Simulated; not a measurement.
Computed with an electronic-structure code on PBE0-D4/def2-TZVP structures; ΔE is electronic, products minus reactants. CCSD(T)/CBS adds triple-zeta CCSD(T) − MP2 to the extrapolated MP2 energy (def2 sets, frozen cores). For Ga outer-core shells are correlated without core-valence functions, which leaves a few kJ/mol of doubt a bond. Scalar relativity is left out up to krypton. Each species was taken in one conformer, which may not be the lowest.

Reaction (ligand exchange at a B–C bond): `BCCO` + `[NH2][GaH2]` → `B[NH][GaH2]` + `CCO`

```csv
species,SCS-MP2/def2-QZVPP energy (Eh)
`BCCO`,-180.15958
`[NH2][GaH2]`,-1980.78060
`B[NH][GaH2]`,-2006.18869
`CCO`,-154.80345
```

Work out ΔE.

ΔE = (-2006.18869) + (-154.80345) − (-180.15958) − (-1980.78060) = -0.05196 Eh = -136.4 kJ/mol. CCSD(T)/CBS gives -132.8 kJ/mol.

Largest T1 diagnostic among the species: 0.014.

At CCSD(T), def2-SVP lies −16.5 kJ/mol from the extrapolated value and def2-TZVPP −4.4 kJ/mol. Leaving LDA and LC-ωPBE aside and taking each functional with its dispersion term where it has one, the values, not all of them listed here, spread over 6.7 kJ/mol, from BHLYP-D4 to ωB97X-V.

Wall times of runs on species here (6 to 11 atoms): LC-wPBE/def2-TZVPP single point (3 runs), 0.45 to 2.5 s each; PBE0-D4/def2-TZVP vibrational analysis (4 runs), 11 to 84 s each. They ran on 2 to 4 threads of various AMD EPYC, Arm Neoverse and Intel Xeon processors (where recorded). Some hosts were shared, so the times are rough. The program was a development build.
